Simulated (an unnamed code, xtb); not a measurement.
## Ligand exchange: CH3Br + SiH2(SiH3)Br → SiH3(CH3) + SiH2Br2

Species: CH3Br (bromomethane) `CBr`, singlet; SiH2(SiH3)Br, singlet; SiH3(CH3) (methylsilane), singlet; SiH2Br2 (dibromosilane) `Br[SiH2]Br`, singlet. The partners trade Br for SiH3: C–Br and Si–SiH3 bonds give way to C–SiH3 and Si–Br.

Shapes, held fixed at every level: PBE0-D4/def2-TZVP. Programs: unnamed code, xtb 6.7.1. The zero-point and thermal change to 298 K, harmonic and unscaled (PBE0-D4/def2-TZVP), is -0.2 kJ/mol.

```csv
level,kind,ΔH(298 K) (kJ/mol),less CCSD(T)/def2-TZVPP,core time (sum over the molecules)
GFN2-xTB,semi-empirical,-145.9,-3.7,–
HF/def2-SVP,Hartree–Fock,-150.9,-8.7,–
B3LYP-D4/def2-TZVPP,global hybrid,-140.9,+1.3,31 s
r2SCAN0-D4/def2-TZVPP,global hybrid,-148.9,-6.7,37 s
wB97X-V/def2-TZVPP,range-separated hybrid,-142.4,-0.2,58 s
B2PLYP/def2-TZVPP,double hybrid,-145.9,-3.7,37 s
CCSD(T)/def2-SVP,coupled cluster or CI,-142.6,-0.4,21 s
CCSD/def2-SVP,coupled cluster or CI,-144.1,-1.9,–
CCSD(T)/def2-TZVPP,coupled cluster or CI,-142.2,0.0,4.5 min
```

The highest level, CCSD(T)/def2-TZVPP, gives ΔH(298 K) = -142.2 kJ/mol; the levels span -150.9 to -140.9. The column of differences is taken from that level and isn't an error. No measured value is set beside it here. Relativity is left out for Br. Outer-core shells of Br are correlated, in sets that cover them unevenly. Core time is wall time times threads, on shared x86 and Arm servers, and rough.

Cost: wall time, on various AMD EPYC and Arm Neoverse processors (where recorded), of PBE0-D4/def2-TZVP vibrational analysis in the unnamed code (4 runs, 5 to 8 atoms), 18 s to 2.9 min each on 2 to 4 threads. The times give a sense of scale, and aren't a controlled comparison. Some hosts were shared, and the unnamed code was a development build.
